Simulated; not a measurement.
The numbers below are computed, except where a source is named.
Neutral protactinium, configuration [Rn] 6d1 7s2 7p2 (not the ground configuration). Code: a radial shooting solver on a logarithmic mesh with Libxc functionals. Model: scalar-relativistic Kohn-Sham, LDA (Slater exchange, Perdew-Wang correlation), spin-polarised, spherical densities, finite nucleus; open shells are filled with parallel spins first (spin-orbit coupling, left out, can overturn this in heavy ions); Fermi nuclear charge, rms radius 5.6995 fm.

Unscreened Slater integrals over Kohn-Sham orbitals (hartree). They are taken over the spin-up orbitals.

\begin{tabular}{lr}
integral & value \\ \hline
F0(7p,7p) & 0.18956 \\
F2(7p,7p) & 0.10372 \\
F0(7p,7s) & 0.21322 \\
G1(7p,7s) & 0.11935 \\
F0(7p,6d) & 0.22724 \\
F2(7p,6d) & 0.086131 \\
G1(7p,6d) & 0.047555 \\
G3(7p,6d) & 0.036571 \\
F0(7p,6p) & 0.23845 \\
F2(7p,6p) & 0.058869 \\
G0(7p,6p) & 0.0096898 \\
G2(7p,6p) & 0.013575 \\
F0(7s,7s) & 0.25485 \\
F0(7s,6d) & 0.28555 \\
G2(7s,6d) & 0.099622 \\
F0(7s,6p) & 0.30939 \\
G1(7s,6p) & 0.031079 \\
F0(6d,6d) & 0.34582 \\
F2(6d,6d) & 0.18376 \\
F4(6d,6d) & 0.12302 \\
F0(6d,6p) & 0.40099 \\
F2(6d,6p) & 0.19167 \\
G1(6d,6p) & 0.20658 \\
G3(6d,6p) & 0.13044 \\
F0(6p,6p) & 0.50822 \\
F2(6p,6p) & 0.27848 \\
\end{tabular}

Derived for the open shells (J is the average intra-shell exchange parameter used in DFT+U). 6d: Racah B = F2/49 - 5 F4/441 = 0.002355 hartree, C = 35 F4/441 = 0.009763 hartree, C/B = 4.15, F4/F2 = 0.669, J = (F2 + F4)/14 = 0.02191 hartree. 7p: J = F2/5 = 0.02074 hartree.

Time and hardware: the run behind this took 0.4 s (wall time) on one thread (processor not recorded).
